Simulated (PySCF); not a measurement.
# Correlation energy of Bk³⁺ (berkelium, charge +3)

[Rn] 5f8, high-spin 7F determinant. All numbers are calculated (PySCF 2.14, scalar relativity by spin-free X2C-1e, in cc-pVDZ-X2C). Frozen: [Xe] 4f14 5d10; 16 electrons correlated.

```tsv
level	correlation energy (mhartree)
CCSD	-452.55
(T)	-9.78
CCSD(T)	-462.33
```

Diagnostics: T1 = 0.0057, D1 = 0.0119, largest double amplitude 0.021.

**Question.** Is a single reference adequate?

**Answer.** Yes, within this model without spin-orbit coupling: T1 lies below 0.03 and no double amplitude reaches 0.07.
